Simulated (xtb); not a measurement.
C₆H₁₇N₂Si (SMILES CC[N][SiH2]N(CC)CC), doublet, geometry from GFN2-xTB; GFN1-xTB run with xtb.

Here is a job for xtb.
```
$ xtb mol.xyz --gfn 1 --uhf 1 --etemp 10000 --json

# file mol.xyz
26

C      3.79551833     1.05668559     0.47671549
C      2.97078760    -0.15137827     0.03574709
N      1.59815155     0.08325069     0.19528525
Si     0.33858793    -0.98820113    -0.10010172
N     -1.03089899    -0.03766488     0.39780868
C     -2.23672667    -0.68323723     0.80686329
C     -2.97449729    -1.39850284    -0.32855845
C     -1.06691147     1.36784790     0.14421686
C     -1.57214300     1.73780857    -1.25374648
H      4.85758375     0.85595104     0.35928471
H      3.58908112     1.28351768     1.51917645
H      3.53001657     1.92402829    -0.12204740
H      3.20503351    -0.39927559    -1.01337782
H      3.27684778    -1.03620774     0.61759152
H      0.27454706    -2.20184359     0.73253205
H      0.21461642    -1.45078354    -1.50171092
H     -1.97754326    -1.43307055     1.56276927
H     -2.90527168     0.05210016     1.26829047
H     -2.33533697    -2.16355096    -0.75877365
H     -3.25064475    -0.69851899    -1.11207984
H     -3.87740016    -1.86688826     0.05656805
H     -0.03807611     1.72244931     0.24362520
H     -1.69538410     1.85896820     0.89747116
H     -2.62256715     1.48074746    -1.36984618
H     -1.45966307     2.80726034    -1.41390673
H     -0.99300288     1.20548992    -2.00322696
```

What the program printed (banner, timings and long lists left out):

```
   ID    Z sym.   atoms
    1    6 C      1, 2, 6-9
    2    7 N      3, 5
    3   14 Si     4
    4    1 H      10-26

           -------------------------------------------------
          |                Calculation Setup                |
           -------------------------------------------------

           -------------------------------------------------
          |                 G F N 1 - x T B                 |
           -------------------------------------------------

          ...................................................
          :                      SETUP                      :
          :.................................................:
          :  # basis functions                  76          :
          :  # atomic orbitals                  75          :
          :  # shells                           53          :
          :  # electrons                        55          :
          :  # halogen bonds                     0          :
          :  max. iterations                   250          :
          :  Hamiltonian                  GFN1-xTB          :
          :  restarted?                      false          :
          :  GBSA solvation                  false          :
          :  PC potential                    false          :
          :  electronic temp.        10000.0000000     K    :
          :  accuracy                    1.0000000          :
          :  -> integral cutoff          0.2500000E+02      :
          :  -> integral neglect         0.1000000E-07      :
          :  -> SCF convergence          0.1000000E-05 Eh   :
          :  -> wf. convergence          0.2000000E-04 e    :
          :  Broyden damping             0.4000000          :
          :  net charge                          0          :
          :  unpaired electrons                  1          :
          ...................................................

 iter      E             dE          RMSdq      gap      omega  full diag
   1    -30.4389575 -0.304390E+02  0.750E+00    5.12       0.0  T
   2    -30.5139676 -0.750101E-01  0.460E+00    5.75       1.0  T
   3    -30.4946739  0.192937E-01  0.107E+00    5.33       1.0  T
   4    -30.5194920 -0.248181E-01  0.253E-01    5.64       1.0  T
   5    -30.5210970 -0.160497E-02  0.856E-02    5.73       1.0  T
   6    -30.5213658 -0.268794E-03  0.202E-02    5.66       1.0  T
   7    -30.5213805 -0.146727E-04  0.368E-03    5.68       5.3  T
   8    -30.5213807 -0.251070E-06  0.122E-03    5.68      16.1  T
   9    -30.5213807 -0.363845E-08  0.275E-04    5.68      71.4  T
  10    -30.5213807 -0.299664E-09  0.672E-05    5.68     291.7  T
  11    -30.5213807 -0.512550E-10  0.211E-05    5.68     930.1  T

   *** convergence criteria satisfied after 11 iterations ***

         :::::::::::::::::::::::::::::::::::::::::::::::::::::
         ::                     SUMMARY                     ::
         :::::::::::::::::::::::::::::::::::::::::::::::::::::
         :: total energy             -30.159373619560 Eh    ::
         :: gradient norm              0.049732939049 Eh/a0 ::
         :: HOMO-LUMO gap              5.675508877976 eV    ::
         ::.................................................::
         :: SCC energy               -30.521380720674 Eh    ::
         :: -> electrostatic           0.033276373519 Eh    ::
         :: repulsion energy           0.373948802089 Eh    ::
         :: dispersion energy         -0.011941700975 Eh    ::
         :: halogen bond corr.         0.000000000000 Eh    ::
         :: add. restraining           0.000000000000 Eh    ::
         :: total charge               0.000000000006 e     ::
         :::::::::::::::::::::::::::::::::::::::::::::::::::::

           -------------------------------------------------
          |                Property Printout                |
           -------------------------------------------------

    * Orbital Energies and Occupations

[...]

  Mulliken/CM5 charges         n(s)   n(p)   n(d)
     1C    -0.08847 -0.23433   1.013  3.075  0.000
     2C     0.13200  0.09707   0.993  2.875  0.000
     3N    -0.38928 -0.55053   1.523  3.866  0.000
     4Si    0.31922  0.20945   1.106  1.719  0.856
     5N    -0.28671 -0.52644   1.462  3.824  0.000
     6C     0.10105  0.05879   1.004  2.895  0.000
     7C    -0.09142 -0.23834   1.016  3.075  0.000
     8C     0.10303  0.06195   1.005  2.892  0.000
     9C    -0.09219 -0.23912   1.016  3.076  0.000
    10H     0.02067  0.07270   0.979  0.000  0.000
    11H     0.03370  0.08838   0.966  0.000  0.000
    12H     0.03200  0.08656   0.968  0.000  0.000
    13H     0.02022  0.08484   0.980  0.000  0.000
    14H     0.02167  0.08681   0.978  0.000  0.000
    15H    -0.06789  0.02172   1.068  0.000  0.000
    16H    -0.06713  0.01979   1.067  0.000  0.000
    17H     0.02896  0.09646   0.971  0.000  0.000
    18H     0.01878  0.08461   0.981  0.000  0.000
    19H     0.03692  0.09310   0.963  0.000  0.000
    20H     0.03091  0.08581   0.969  0.000  0.000
    21H     0.02694  0.07900   0.973  0.000  0.000
    22H     0.04778  0.12461   0.952  0.000  0.000
    23H     0.01632  0.08175   0.984  0.000  0.000
    24H     0.02608  0.08032   0.974  0.000  0.000
    25H     0.02789  0.08003   0.972  0.000  0.000
    26H     0.03894  0.09500   0.961  0.000  0.000

Wiberg/Mayer (AO) data.
largest (>0.10) Wiberg bond orders for each atom

 ---------------------------------------------------------------------------
     #   Z sym  total        # sym  WBO       # sym  WBO       # sym  WBO
 ---------------------------------------------------------------------------
     1   6 C    3.941 --     2 C    0.984    10 H    0.982    12 H    0.979
                            11 H    0.979
     2   6 C    3.926 --     3 N    1.005     1 C    0.984    13 H    0.945
                            14 H    0.945
     3   7 N    2.567 --     4 Si   1.455     2 C    1.005
     4  14 Si   4.470 --     3 N    1.455     5 N    1.056    15 H    0.900
                            16 H    0.895
     5   7 N    3.080 --     4 Si   1.056     6 C    0.975     8 C    0.969
     6   6 C    3.943 --     7 C    0.991     5 N    0.975    18 H    0.967
                            17 H    0.963
     7   6 C    3.952 --     6 C    0.991    21 H    0.981    20 H    0.978
                            19 H    0.972
     8   6 C    3.929 --     9 C    0.989     5 N    0.969    23 H    0.964
                            22 H    0.953
     9   6 C    3.949 --     8 C    0.989    25 H    0.981    24 H    0.978
                            26 H    0.976
    10   1 H    0.998 --     1 C    0.982
    11   1 H    1.000 --     1 C    0.979
    12   1 H    1.000 --     1 C    0.979
    13   1 H    0.972 --     2 C    0.945
    14   1 H    0.972 --     2 C    0.945
    15   1 H    0.940 --     4 Si   0.900
    16   1 H    0.938 --     4 Si   0.895
    17   1 H    0.996 --     6 C    0.963
    18   1 H    0.996 --     6 C    0.967
    19   1 H    1.000 --     7 C    0.972
    20   1 H    1.001 --     7 C    0.978
    21   1 H    0.998 --     7 C    0.981
    22   1 H    1.008 --     8 C    0.953
    23   1 H    0.993 --     8 C    0.964
    24   1 H    1.000 --     9 C    0.978
    25   1 H    0.998 --     9 C    0.981
    26   1 H    0.998 --     9 C    0.976
 ---------------------------------------------------------------------------

Topologies differ in total number of bonds
Writing topology from bond orders to xtbtopo.mol

 dipole moment from electron density (au)
     X       Y       Z
  -0.6365  -0.0219  -0.1183  total (Debye):    1.646

           -------------------------------------------------
          | TOTAL ENERGY              -30.159373619560 Eh   |
          | GRADIENT NORM               0.049732939049 Eh/α |
          | HOMO-LUMO GAP               5.675508877976 eV   |
           -------------------------------------------------

normal termination of xtb
```
